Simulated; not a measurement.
Po11+, 73 electrons, occupied as [Xe] 4f14 5d5. All-electron calculation, scalar-relativistic Kohn-Sham, SCAN, spin-polarised, spherical densities, finite nucleus; open shells are filled with parallel spins first (spin-orbit coupling, left out, can overturn this in heavy ions); meta-GGA in the generalised Kohn-Sham scheme; Fermi nuclear charge, rms radius 5.5628 fm. Program: a radial shooting solver on a logarithmic mesh with Libxc functionals. Some entries of the table are withheld. Estimate them.

| orbital | occ. | eigenvalue (hartree) | <r^2> (bohr^2) |
|---|---|---|---|
| 1s up | 1 | -3436.424 | 0.0003356 |
| 1s down | 1 | -3436.423 | 0.0003356 |
| 2s up | 1 | -627.1260 | 0.005070 |
| 2s down | 1 | -627.1046 | 0.005070 |
| 2p up | 3 | -535.9796 | 0.004358 |
| 2p down | 3 | -535.9577 | 0.004358 |
| 3s up | 1 | -157.9385 | 0.03252 |
| 3s down | 1 | -157.9285 | 0.03252 |
| 3p up | 3 | -131.8542 | 0.03392 |
| 3p down | 3 | -131.8416 | 0.03391 |
| 3d up | 5 | -105.9782 | 0.02817 |
| 3d down | 5 | -105.9563 | 0.02816 |
| 4s up | 1 | -42.24069 | 0.1540 |
| 4s down | 1 | -42.20173 | 0.1540 |
| 4p up | 3 | -33.64797 | 0.1767 |
| 4p down | 3 | -33.61184 | 0.1766 |
| 4d up | 5 | -23.90942 | 0.1969 |
| 4d down | 5 | -23.86624 | 0.1964 |
| 4f up | 7 | -13.25682 | 0.2157 |
| 4f down | 7 | -13.20504 | 0.2135 |
| 5s up | 1 | (1) | 0.7052 |
| 5s down | 1 | (2) | 0.6970 |
| 5p up | 3 | (3) | (4) |
| 5p down | 3 | (5) | (6) |
| 5d up | 5 | -7.51001 | 1.181 |

Answer. 
(1) 5s up eigenvalue (hartree): -13.08722
(2) 5s down eigenvalue (hartree): -12.85220
(3) 5p up eigenvalue (hartree): -10.53871
(4) 5p up <r^2> (bohr^2): 0.8715
(5) 5p down eigenvalue (hartree): -10.27438
(6) 5p down <r^2> (bohr^2): 0.8622

Timing: the calculation behind this needed 0.25 s on one thread (processor not recorded).
